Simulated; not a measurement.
Correlation energies from several functionals, in hartree. Species: Nd48+ [Ne] 3s2; Cl2+ [Ne] 3s2 3p3; Pb3+ [Xe] 4f14 5d10 6s1. Method: non-relativistic Kohn-Sham, LDA (Slater exchange, Perdew-Wang correlation), spin-polarised, spherical densities, point nucleus; computed with a radial shooting solver on a logarithmic mesh with Libxc functionals. Every spin shell is full or empty, so the densities are truly spherical. Functionals are evaluated on that one density, not self-consistently.

| functional | Nd48+ | Cl2+ | Pb3+ |
|---|---|---|---|
| PW92 | -1.5584 | -1.1950 | -8.4089 |
| Chachiyo | -1.5495 | -1.1710 | -8.3192 |
| PBE | -0.50759 | -0.55304 | -4.9486 |
| PBEsol | -0.61501 | -0.65046 | -5.5336 |
| LYP | -0.61213 | -0.60612 | -4.3575 |
| AM05 | -1.4087 | -1.0832 | -7.9320 |
| OP (B88) | -0.60565 | -0.57976 | -4.2829 |
| TPSS | -0.51286 | -0.55911 | -4.9449 |
| revTPSS | -0.51930 | -0.57299 | -4.9830 |
| r2SCAN | -0.53663 | -0.55842 | -4.9826 |

Timing: 3 timed runs behind this took 0.15 to 0.42 s of wall time each, on one thread (processor not recorded).
